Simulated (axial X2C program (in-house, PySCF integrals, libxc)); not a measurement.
**A run on HsB⁻ that gave no curve**

A calculation with an axial X2C code built on PySCF integrals was to scan the bond of HsB⁻, spin-free and two-component.

Input:
```json
{"zs": [108, 5], "q": -1, "bas": ["dyall-acv3z", "dyall-av3z"], "levels": ["PBE0", "HF", "LDA"], "cc": true, "r0": 2.19, "thr": -2.0, "nmax": 90, "npts": 10, "nst": 2, "ntry": 6}
```
```bash
python so2c.py task.json out
```

Keys: zs atomic numbers; q charge; bas basis sets; levels methods; cc coupled cluster on or off; r0 starting distance in Å; thr threshold in hartree for freezing inner shells (an s shell follows its p shell); nmax most natural virtual spinors; npts points on the curve; nst determinants followed; ntry starts of the search. HF also brings MP2.

Outcome:

It hit its time limit before the bond scan began.
